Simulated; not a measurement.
Reactions of BFGeH6OSi, SMILES `BO[SiH2][GeH2][F]`.

Calculated with an electronic-structure code (gas phase, PBE0-D4/def2-TZVP geometries, no zero-point term in ΔE). CCSD(T)/CBS is the MP2 limit (def2-TZVPP, def2-QZVPP) plus CCSD(T) − MP2 in def2-TZVPP, frozen cores. This one scheme is used for every species. Functionals use def2-TZVPP. B3LYP here is the variant with VWN-RPA as its local correlation; programs differ in this. def2 core potentials past Kr. For Ge, Sn, Te outer-core shells are correlated without core-valence functions, which leaves a few kJ/mol of doubt a bond. Scalar relativity is left out up to krypton. Each species was taken in one conformer, which may not be the lowest.

```json
{"reaction": "`BO[SiH2][GeH2][F]` + `[SiH3][SiH3]` → `[F][GeH2][SiH2][SiH3]` + `BO[SiH3]`", "B3LYP-D4 (eV)": "-0.13", "MP2/CBS(def2) (eV)": "-0.18", "PBE0-D4 (eV)": "-0.14", "CCSD(T)/CBS(def2) (eV)": "-0.16"}
{"reaction": "`BO[SiH2][GeH2][F]` + `[CH3][SnH2][SiH3]` → `[BH2][SnH]([CH3])[SiH3]` + `O[SiH2][GeH2][F]`", "B3LYP-D4 (eV)": "1.58", "MP2/CBS(def2) (eV)": "1.46", "PBE0-D4 (eV)": "1.48", "CCSD(T)/CBS(def2) (eV)": "1.47"}
{"reaction": "`BO[SiH2][GeH2][F]` + `[AlH2][SH]` → `B[S][AlH2]` + `O[SiH2][GeH2][F]`", "B3LYP-D4 (eV)": "0.61", "MP2/CBS(def2) (eV)": "0.50", "PBE0-D4 (eV)": "0.50", "CCSD(T)/CBS(def2) (eV)": "0.54"}
{"reaction": "`BO[SiH2][GeH2][F]` + `NC(F)S` → `BNC(F)S` + `O[SiH2][GeH2][F]`", "B3LYP-D4 (eV)": "-0.01", "MP2/CBS(def2) (eV)": "-0.06", "PBE0-D4 (eV)": "-0.06", "CCSD(T)/CBS(def2) (eV)": "-0.04"}
{"reaction": "`BO[SiH2][GeH2][F]` + CH₃SH → `BO[SiH2]SC` + `[F][GeH3]`", "B3LYP-D4 (eV)": "-0.60", "MP2/CBS(def2) (eV)": "-0.73", "PBE0-D4 (eV)": "-0.60", "CCSD(T)/CBS(def2) (eV)": "-0.65"}
{"reaction": "`BO[SiH2][GeH2][F]` + `[CH3][Zn][TeH]` → `[CH3][Zn][Te][GeH2][F]` + `BO[SiH3]`", "B3LYP-D4 (eV)": "-0.81", "MP2/CBS(def2) (eV)": "-1.01", "PBE0-D4 (eV)": "-0.81", "CCSD(T)/CBS(def2) (eV)": "-0.90"}
```

Largest T1 diagnostic: 0.014, for `B[S][AlH2]`.

Wall times of runs on species here (5 to 13 atoms): PBE0-D4/def2-TZVPP single point (16 runs), 0.35 to 6 s each on 2 to 4 threads, plus one NVIDIA H100 GPU for one of the runs; MP2/def2-QZVPP single point (12 runs), 4.2 to 47 s each on 2 to 4 threads; CCSD(T)/def2-QZVPP single point (2 runs), 14 to 59 s each on 2 to 4 threads; CCSD(T)/def2-TZVPP single point (14 runs), 1.4 s to 6.1 min each on 2 to 4 threads. They ran on various AMD EPYC, Arm Neoverse and Intel Xeon processors (where recorded). Some hosts and some GPUs were shared, and the program was a development build.
